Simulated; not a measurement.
Results of a calculation; reference values are marked as such.
Species: At12+. Configuration: [Xe] 4f14 5d5. Code: a radial shooting solver on a logarithmic mesh with Libxc functionals. Model: non-relativistic Kohn-Sham, LDA (Slater exchange, Perdew-Wang correlation), spin-unpolarised, spherical densities, point nucleus; relativity is left out, which matters for an element this heavy. Some entries of the table are withheld. Estimate them.

| orbital | occ. | eigenvalue (eV) | <r^2> (bohr^2) |
|---|---|---|---|
| 1s | 2 | (1) | 0.0004237 |
| 2s | 2 | -14682.07 | 0.006549 |
| 2p | 6 | -14171.46 | 0.004818 |
| 3s | 2 | (2) | 0.04001 |
| 3p | 6 | -3473.258 | 0.03665 |
| 3d | 10 | -3012.954 | (3) |
| 4s | 2 | -1016.160 | 0.1858 |
| 4p | 6 | -906.4395 | 0.1883 |
| 4d | 10 | -702.7871 | 0.1917 |
| 4f | 14 | -424.1636 | 0.1947 |
| 5s | 2 | -341.6303 | 0.8043 |
| 5p | 6 | (4) | 0.8823 |
| 5d | 5 | -230.2428 | 1.096 |

Answer. 
(1) 1s eigenvalue (eV): -85311.77
(2) 3s eigenvalue (eV): -3719.103
(3) 3d <r^2> (bohr^2): 0.02797
(4) 5p eigenvalue (eV): -300.8996

The run behind this took 0.11 s (wall time) on one thread (processor not recorded).
